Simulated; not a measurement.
All-electron atom: Po+ in [Xe] 4f13.5 5d10 6s1.5 6p4 (fractional occupations, a model configuration). Calculated with a radial shooting solver on a logarithmic mesh with Libxc functionals: scalar-relativistic Kohn-Sham, SCAN, spin-polarised, spherical densities, finite nucleus; open shells are filled with parallel spins first (spin-orbit coupling, left out, can overturn this in heavy ions); meta-GGA in the generalised Kohn-Sham scheme; Fermi nuclear charge, rms radius 5.5628 fm.

Radial electron density D(r) = 4 pi r^2 rho(r):

```
   r/bohr * D(r) (the largest magnitude, 161, reaches the edge; | marks zero)
0.0009448 |   *
  0.00128 |      *
 0.001721 |         *
 0.002333 |              *
 0.003162 |                   *
 0.004285 |                          *
 0.005808 |                                 *
 0.007871 |                                      *
  0.01058 |                                       *
  0.01434 |                                     *
  0.01944 |                                   *
  0.02634 |                                      *
   0.0357 |                                                *
  0.04838 |                                                      *
  0.06557 |                                               *
  0.08816 |                                          *
   0.1195 |                                                 *
   0.1619 |                                              *
   0.2195 |                              *
   0.2974 |                                *
   0.4031 |                              *
    0.542 |               *
   0.7345 |         *
   0.9954 |       *
    1.349 |   *
    1.828 | *
    2.478 |*
    3.332 *
    4.515 *
    6.119 *
    8.293 *
```

D(r) has 4 maxima, at r = 0.0102, 0.0480, 0.134, 0.338 bohr, and minima at 0.0199, 0.0854, 0.242 bohr, inside which lie 1.87, 10.96, 30.09 electrons.

The calculation behind this took 0.39 s (wall time) on one thread (processor not recorded).
